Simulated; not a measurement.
All-electron atom: Ge XI in [Ne] 3s2 3p(1/2: 1, 3/2: 4) 3d(3/2: 4, 5/2: 1) (not the ground configuration). All-electron calculation, Dirac Kohn-Sham, PBE, spin-unpolarised, spherical densities, finite nucleus; Fermi nuclear charge, rms radius 4.0742 fm. Program: a radial shooting solver on a logarithmic mesh with Libxc functionals.

Spin-orbit splittings of the eigenvalues, e(l+1/2) - e(l-1/2), with zeta = 2 splitting/(2l+1) and mean radii in bohr:

shell  occ.  splitting (eV)  zeta (eV)  <r> j=l-1/2  <r> j=l+1/2
2p        6           31.96      21.31       0.1809       0.1844
3p        5           5.199      3.466       0.5833       0.5909
3d        5          0.8903     0.3561       0.5704       0.5726

Run time: the calculation behind this took 0.1 s (wall time) on one thread (processor not recorded).
